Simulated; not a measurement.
Md3+, 98 electrons, occupied as [Rn] 5f11 7s1 (not the ground configuration).

Calculated with a radial shooting solver on a logarithmic mesh with Libxc functionals: Dirac Kohn-Sham, PBE, spin-unpolarised, spherical densities, finite nucleus; open shells fill j = l - 1/2 first; Fermi nuclear charge, rms radius 5.89 fm (estimated from 0.836 A^(1/3) + 0.57 fm).

Energy parts (Ry):
total: -71618.0858
kinetic: 92845.7297
electron-nucleus: -189411.0645
Hartree: 26088.2724
exchange-correlation: -1141.0234

Orbitals (lengths in bohr, moments of r in powers of bohr):
orbital  occ.  eigenvalue (Ry)   <1/r>      <r^2>       <r^4>
1s1/2       2        -10716.28   146.4  0.0001990   1.174e-07
2s1/2       2        -2078.466   37.89   0.002882  0.00001510
2p1/2       2        -2014.283   37.99   0.001934   8.325e-06
2p3/2       4        -1561.669   25.42   0.003089  0.00001881
3s1/2       2        -541.7759   13.61    0.01874   0.0005366
3p1/2       2        -511.6195   13.55    0.01663   0.0004450
3p3/2       4        -404.8157   10.21    0.02264   0.0008031
3d3/2       4        -357.3519   10.11    0.01678   0.0004957
3d5/2       6        -336.9935   9.509    0.01835   0.0005824
4s1/2       2        -147.1701   5.839    0.08529     0.01041
4p1/2       2        -133.0248   5.737    0.08393     0.01031
4p3/2       4        -103.8996   4.594     0.1094     0.01735
4d3/2       4        -81.58446   4.422     0.1062     0.01725
4d5/2       6        -76.44359   4.209     0.1139     0.01976
4f5/2       6        -47.04124   3.974     0.1025     0.01814
4f7/2       8        -45.60445   3.894     0.1060     0.01934
5s1/2       2        -36.06175   2.657     0.3466      0.1676
5p1/2       2        -30.16263   2.547     0.3679      0.1920
5p3/2       4        -22.54318   2.108     0.4796      0.3269
5d3/2       4        -13.89618   1.892     0.5747      0.4933
5d5/2       6        -12.76704   1.806     0.6196      0.5749
6s1/2       2         -7.14179   1.124      1.622       3.750
6p1/2       2         -5.31332   1.010      1.966       5.656
6p3/2       4         -4.02192  0.8274      2.734       10.99
5f5/2       6         -3.20681   1.330      1.177       2.652
5f7/2       5         -3.03217   1.293      1.245       3.000
7s1/2       1         -1.97578  0.4524      8.799       108.8

The highest occupied level is 7s1/2 at -26.882 eV. The electron density at the nucleus is 1.328e+07 e/bohr^3.

Run time: the calculation behind this needed 0.19 s of wall time on one thread (processor not recorded).
